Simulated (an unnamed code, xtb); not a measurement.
**Relative energy of two structures of C4H9BSi**

Structure I: `B/C=C/C(=C)[SiH3]`, a singlet. Structure II: a singlet given by its coordinates. Both are isolated molecules in the gas phase, relaxed with B3LYP/def2-SVP; the shapes shown needn't be the lowest conformers.

I (Å):

```xyz
15

C    -1.0028   -1.2175    2.0694
C    -0.8160    0.0255    1.5449
C    -0.2341    0.3556    0.2417
C    -0.1252    1.6555   -0.1172
B    -1.6287   -1.4232    3.4562
Si    0.3660   -0.9986   -0.9438
H    -1.7938   -2.5264    3.9190
H    -1.9657   -0.4576    4.1025
H    -0.6896   -2.0800    1.4653
H    -1.1302    0.8868    2.1516
H     0.3001    1.9655   -1.0763
H    -0.4633    2.4597    0.5482
H     1.4472   -1.8142   -0.3189
H    -0.7516   -1.9122   -1.3197
H     0.8939   -0.3333   -2.1688
```

II (Å):

```xyz
15

C     0.7596    0.2278    0.8682
C     1.0152    0.4642    2.1731
C     1.7939   -0.3782    0.0210
C     1.6665   -0.4665   -1.3240
B    -0.6750    0.4813    0.2268
Si    0.1827    0.3053   -2.1239
H    -1.3678    1.3869    0.6355
H    -1.2775   -0.5174   -0.1171
H     1.9685    0.1813    2.6362
H     0.2760    0.9368    2.8263
H     2.7072   -0.7448    0.5103
H     2.4706   -0.9081   -1.9225
H    -0.8404   -0.5762   -2.7403
H    -0.4986    1.1898   -1.0255
H     0.5425    1.3708   -3.1092
```

Close contacts (Å): C1–C2 1.35, C1–C3 1.47, C1–B5 1.59, C3–C4 1.35, C4–Si6 1.85, B5–Si6 2.51, C2–H9 1.10, C2–H10 1.09, C3–H11 1.10, C4–H12 1.10, B5–H7 1.21, B5–H8 1.22, B5–H14 1.45, Si6–H13 1.48, Si6–H14 1.57, Si6–H15 1.50.

Which of the two would you expect CCSD(T)/def2-SVP + ΔMP2/def2-TZVPP electronic energies to favour?

Too close to call at this level: CCSD(T)/def2-SVP + ΔMP2/def2-TZVPP gives E(II) − E(I) = −0.036 eV.

Level by level:

```json
{"level": "B3LYP/def2-SVP", "geometry": "B3LYP/def2-SVP", "E(II) − E(I) (eV)": "+0.108", "departure from the last row (eV)": "+0.144", "job, with rough time for the two": "optimisation, 72 s"}
{"level": "HF/def2-SVP", "geometry": "B3LYP/def2-SVP", "E(II) − E(I) (eV)": "+0.506", "departure from the last row (eV)": "+0.542", "job, with rough time for the two": "part of the CCSD(T) run"}
{"level": "MP2/def2-SVP", "geometry": "B3LYP/def2-SVP", "E(II) − E(I) (eV)": "+0.029", "departure from the last row (eV)": "+0.065", "job, with rough time for the two": "part of the CCSD(T) run"}
{"level": "CCSD(T)/def2-SVP", "geometry": "B3LYP/def2-SVP", "E(II) − E(I) (eV)": "+0.046", "departure from the last row (eV)": "+0.082", "job, with rough time for the two": "single point"}
{"level": "CCSD(T)/def2-SVP + ΔMP2/def2-TZVPP", "geometry": "B3LYP/def2-SVP", "E(II) − E(I) (eV)": "−0.036", "departure from the last row (eV)": "", "job, with rough time for the two": "single point, 98 s"}
```

The largest departure from CCSD(T)/def2-SVP + ΔMP2/def2-TZVPP is that of HF/def2-SVP, 0.542 eV. Levels run at GFN2-xTB geometries aren't shown. The last row adds to CCSD(T) the change of the MP2 difference between the two basis sets, here −0.082 eV.

With thermal terms from frequencies at re-optimised GFN2-xTB minima (ideal gas, soft modes damped towards free rotors, one conformer each, 298.15 K, 1 atm): the zero-point term adds +0.008 eV; ΔH is −0.050 and ΔG +0.005 eV.

The correlated steps freeze 10 core orbitals. Run with the unnamed code, xtb 6.7.1; the last row on 2 threads of Intel(R) Xeon(R) Processor @ 2.70GHz on a shared host.
